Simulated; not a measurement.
Reaction: H2Se (SMILES [SeH2]) + H+ → H3Se+ (SMILES [SeH3+])
Each species at its own B3LYP-D3(BJ)/def2-TZVP minimum.

Total energies in hartree. Radicals and triplets start from unrestricted determinants; spin-orbit coupling is neglected. Cores are frozen in correlated methods (noble-gas shells, and filled d and f shells in the p block). No relativity.

| species | HF/cc-pVTZ | CCSD(T)/cc-pVTZ | HF/cc-pVQZ | CCSD(T)/cc-pVQZ | CCSDT(Q)/cc-pVQZ |
|---|---|---|---|---|---|
| 1: H2Se (SMILES [SeH2]) | -2401.04843 | -2401.24642 | -2401.05216 | -2401.26426 | -2401.26524 |
| 2: H3Se+ (SMILES [SeH3+]) | -2401.32830 | -2401.52824 | -2401.33224 | -2401.54447 | -2401.54540 |

Problem. Work out the proton affinity (enthalpy at 298 K, B3LYP-D3(BJ) rigid-rotor harmonic-oscillator terms), positive where energy is released in kJ/mol: take Hartree-Fock from cc-pVQZ, extrapolate the CCSD(T) correlation energy as X^-3 (X = 3, 4), and add CCSDT(Q) - CCSD(T) in cc-pVQZ. The further terms named in the bracket sum to -0.00748 hartree. 1 hartree = 2625.5 kJ/mol.

Solution. 
Species 1: correlation (64·(-0.21210) - 27·(-0.19799))/37 = -0.22240; step -0.00098; E1 = -2401.05216 + (-0.22240) + (-0.00098) = -2401.27554
H+ has no electrons: E = 0
Species 2: correlation (64·(-0.21223) - 27·(-0.19994))/37 = -0.22120; step -0.00093; E2 = -2401.33224 + (-0.22120) + (-0.00093) = -2401.55437
+1·E1 -1·E2 -0.00748 = 0.27135 hartree = 712.4 kJ/mol.
